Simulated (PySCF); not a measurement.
NICS in isomers of C5H7NOSi.

Probes without a nucleus sit at each ring's centroid and 1 Å off its mean plane on both sides; NICS is minus the shielding there, NICSzz its component along the normal. Level: GIAO PBE0/pcSseg-1 (PySCF, non-relativistic, gas phase) on the GFN2-xTB geometries, one conformer each. Atom numbers follow the mapped SMILES.

**Question.** Order these rings by mean NICS(1)zz, lowest (most negative) first (ppm).
A. ring C3–C4–C5–N6–C7–C8 in `[OH:1][SiH2:2][c:3]1[cH:4][cH:5][n:6][cH:7][cH:8]1`
B. ring C3–C4–C5–C6–C7–N8 in `[SiH3:1][O:2][c:3]1[cH:4][cH:5][cH:6][cH:7][n:8]1`
C. ring C3–C4–C5–N6–C7–C8 in `[SiH3:1][O:2][c:3]1[cH:4][cH:5][n:6][cH:7][cH:8]1`
D. ring C4–C5–Si6–C7–C8 in `[O:1]=[CH:2][NH:3][C:4]1=[CH:5][SiH2:6][CH:7]=[CH:8]1`
E. ring C3–C4–C5–Si6–O7–C8 in `[N:1]#[C:2][C:3]1=[CH:4][CH2:5][SiH2:6][O:7][CH2:8]1`

**Answer.** A (-28.8), C (-27.0), B (-25.9), E (-1.3), D (1.0).

```tsv
SMILES	ring	NICS(0)	NICS(1)	NICS(1)zz	HOMA	rms pucker (Å)	ring atoms with four or more neighbours
O[SiH2]c1ccncc1	6-membered ring with N; formal bonds all aromatic	-6.8	-11.3	-28.8	0.99	0.00	0
[SiH3]Oc1ccncc1	6-membered ring with N; formal bonds all aromatic	-8.4	-10.9	-27.0	0.99	0.00	0
[SiH3]Oc1ccccn1	6-membered ring with N; formal bonds all aromatic	-7.7	-10.5	-25.9	0.99	0.00	0
N#CC1=CC[SiH2]OC1	6-membered ring with O and Si; formal bonds 1 double, 5 single	-2.3	-2.7	-1.3	–	0.24	3
O=CNC1=C[SiH2]C=C1	5-membered ring with Si; formal bonds 2 double, 3 single	-0.5	-1.9	1.0	–	0.00	1
```

NICS(0) gives another order. The isotropic NICS(1) gives the same order. HOMA uses Krygowski's 1993 parameters; it is left out where a ring has a four-coordinate atom, a triple bond, no multiple bond or a kind of bond without parameters. NICS(1) and NICS(1)zz are means over the two faces.

Cost: 5 timed runs behind this (PBE0/pcSseg-1 NMR shielding; inputs of 15 atoms) needed 23 to 95 s of wall time each (median 52 s), on one thread of various AMD EPYC, Arm Neoverse and Intel Xeon processors (where recorded). Some hosts were shared, so the times are rough.
